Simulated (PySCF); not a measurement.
Atom-mapped SMILES (the numbers label the heavy atoms): `[CH:1]#[C:2][C@@H:3]1[CH2:4][O:5][CH2:6][C@@H:7]([F:8])[SiH2:9]1`. Hydrogens are named by the atom that carries them. Ha(C4), Ha(C6), Ha(Si9) are cis to C2 on the ring; Hb(C4), Hb(C6), Hb(Si9) are trans to C2 on the ring.

PySCF 2.14 calculation with GFN2-xTB structure and NMR shieldings at PBE0/pcSseg-1/GIAO; gas phase, a single conformation, non-relativistic Hamiltonian.

Shifts are taken against calculated references (same method and geometry level): TMS for $^{13}$C (σref 186.93) and $^{1}$H (σref 31.72) and $^{29}$Si (σref 349.16); $^{17}$O (σref 336.08) vs H2O; $^{19}$F (σref 170.95) vs CFCl3.

| atoms | nucleus | count | δ (ppm) |
| --- | --- | --- | --- |
| C1 | $^{13}$C | 1 | 76.3 |
| F8 | $^{19}$F | 1 | -242.5 |
| C7 | $^{13}$C | 1 | 85.6 |
| Ha(C4) | $^{1}$H | 1 | 3.30 |
| Hb(C4) | $^{1}$H | 1 | ? |
| Hb(C6) | $^{1}$H | 1 | ? |
| Ha(C6) | $^{1}$H | 1 | 3.52 |
| C2 | $^{13}$C | 1 | 86.3 |
| O5 | $^{17}$O | 1 | ? |
| H(C1) | $^{1}$H | 1 | ? |
| C4 | $^{13}$C | 1 | 75.4 |
| H(C3) | $^{1}$H | 1 | 2.51 |
| Hb(Si9) | $^{1}$H | 1 | 4.46 |
| H(C7) | $^{1}$H | 1 | 4.53 |
| C6 | $^{13}$C | 1 | ? |
| Ha(Si9) | $^{1}$H | 1 | ? |
| C3 | $^{13}$C | 1 | 12.8 |
| Si9 | $^{29}$Si | 1 | -45.6 |

Q: Estimate the values marked ?.

A: 
- C6: 77.8 ppm, sp3 CH2 bonded to O; deshielded by the electronegative neighbour
- Hb(C6): 4.80 ppm, hydrogen on an sp3 CH2 bonded to O; its carbon carries O, an electronegative neighbour
- Hb(C4): 4.64 ppm, hydrogen on an sp3 CH2 bonded to O; its carbon carries O, which withdraws density
- Ha(Si9): 4.19 ppm, hydrogen on a silicon bonded to 2 C, in a 6-membered ring
- H(C1): 1.49 ppm, hydrogen on a terminal alkyne carbon; it lies on the axis of the triple bond, in its shielding cone
- O5: 44.0 ppm, ether oxygen

Shifts are as computed. Against solution values, carbons near 30 ppm lie about +3 ppm off and those near 130 ppm about +5 ppm. Of 1211 compounds with measured shifts, 218 miss one by over three times the rms of a fit or turn the order of signals round; such compounds aren't used in these exercises. Unscaled 19F shifts against computed CFCl3 carry errors that often reach 10 to 50 ppm. Experimental scales use liquid or dissolved standards, which lie at an offset from isolated H2O (liquid H2O: subtract about 36 ppm).

Run time: the PBE0/pcSseg-1 NMR shielding run behind this (18 atoms in its input) took 36 s (wall time) on one thread (processor not recorded).
